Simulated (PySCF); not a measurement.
Isomers of C6H16OSi2, one GFN2-xTB conformer each. Single-point energies are computed at PBE0/pcSseg-1 (PySCF, gas phase, no added dispersion term), electronic only.

Question: Rank them by PBE0/pcSseg-1 energy, lowest first (kcal/mol).
A. `[CH3:1][C:2]([CH3:3])([CH3:4])[C@@H:5]1[CH2:6][SiH2:7][O:8][SiH2:9]1` with C2–C5–C6–Si7 -163°, C5–C6–Si7–O8 25°, C6–Si7–O8–Si9 -7°, Si7–O8–Si9–C5 -9°
B. `[CH3:1][CH2:2][SiH2:3][C@@H:4]1[CH2:5][O:6][C@@H:7]([SiH3:8])[CH2:9]1` with C1–C2–Si3–C4 59°, C2–Si3–C4–C5 173°, Si3–C4–C5–O6 -162°, C4–C5–O6–C7 26°, C5–O6–C7–Si8 -125°, O6–C7–C9–C4 -21°
C. `[CH3:1]/[CH:2]=[C:3](\[O:4][SiH3:5])[C:6]([CH3:7])([CH3:8])[SiH3:9]` with C2–C3–O4–Si5 59°, C2–C3–C6–C7 17°
D. `[CH3:1][CH:2]([CH3:3])[Si@H:4]([SiH3:5])[CH:6]1[CH2:7][O:8][CH2:9]1` with C1–C2–Si4–Si5 64°, C2–Si4–C6–C7 -24°
E. `[CH3:1][CH2:2][Si:3]([CH3:4])([CH3:5])[O:6][SiH:7]1[CH2:8][CH2:9]1` with C1–C2–Si3–C4 -64°, C2–Si3–O6–Si7 168°, Si3–O6–Si7–C8 21°
F. `[CH3:1][CH2:2][SiH2:3][SiH2:4][C:5]([CH3:6])([CH3:7])[CH:8]=[O:9]` with C1–C2–Si3–Si4 178°, C2–Si3–Si4–C5 162°, Si3–Si4–C5–C6 170°, Si4–C5–C8–O9 -60°
G. `[CH3:1][CH:2]([CH3:3])[Si@@H:4]1[CH2:5][CH2:6][Si@H:7]([CH3:8])[O:9]1` with C1–C2–Si4–C5 170°, C2–Si4–C5–C6 -144°, Si4–C5–C6–Si7 30°, C5–C6–Si7–C8 94°, C6–Si7–O9–Si4 3°
H. `[CH3:1][Si:2]([CH3:3])([CH3:4])[O:5][Si:6]1([CH3:7])[CH2:8][CH2:9]1` with Si2–O5–Si6–C7 169°

Answer: G (0.0), H (6.9), A (19.5), E (21.2), C (76.7), F (76.7), B (83.5), D (98.4).

As drawn, the lowest has an Si–O bond, which the highest lacks; the highest has a four-membered ring and an Si–Si bond, which the lowest lacks. Neighbours under 2.5 kcal/mol apart (CC(C)(C)[C@@H]1C[SiH2]O[SiH2]1 and CC[Si](C)(C)O[SiH]1CC1; C/C=C(\O[SiH3])C(C)(C)[SiH3] and CC[SiH2][SiH2]C(C)(C)C=O) can change places with a better method, another conformer or zero-point energy. GFN2-xTB itself gives, in the same order: 15.8, 59.1, 0.0, 53.4, 40.0, 89.2, 74.0, 98.7. GFN2-xTB puts CC(C)(C)[C@@H]1C[SiH2]O[SiH2]1 lowest instead; measured from each level's own lowest isomer, the values differ by up to 52.2 kcal/mol (C[Si](C)(C)O[Si]1(C)CC1: 59.1 against 6.9).

Q: Which frontier levels, dipoles and rotational constants go with these structures?

A: 
```tsv
SMILES	HOMO (eV, PBE0/pcSseg-1)	LUMO (eV)	dipole (D)	A, B, C (MHz)
CC(C)[Si@@H]1CC[Si@H](C)O1	-7.67	1.01	1.54	2049, 712.0, 613.2
C[Si](C)(C)O[Si]1(C)CC1	-6.29	0.94	0.62	1664, 716.6, 633.3
CC(C)(C)[C@@H]1C[SiH2]O[SiH2]1	-7.91	0.40	2.11	2019, 804.3, 674.0
CC[Si](C)(C)O[SiH]1CC1	-6.50	0.97	0.77	2207, 594.3, 584.4
C/C=C(\O[SiH3])C(C)(C)[SiH3]	-6.57	0.30	1.36	1401, 901.0, 690.8
CC[SiH2][SiH2]C(C)(C)C=O	-7.24	-1.13	2.34	2288, 580.4, 531.5
CC[SiH2][C@@H]1CO[C@@H]([SiH3])C1	-6.84	0.68	1.99	1918, 605.1, 507.1
CC(C)[Si@H]([SiH3])C1COC1	-7.13	-0.03	1.29	1367, 878.6, 669.2
```

Cost: 8 timed runs behind this (PBE0/pcSseg-1 NMR shielding; inputs of 25 atoms) took 53 s to 3.4 min of wall time each (median 87 s), on one thread of Arm Neoverse N1 or Intel Xeon at 2.5 GHz (where recorded). Some hosts were shared, so the times are rough.
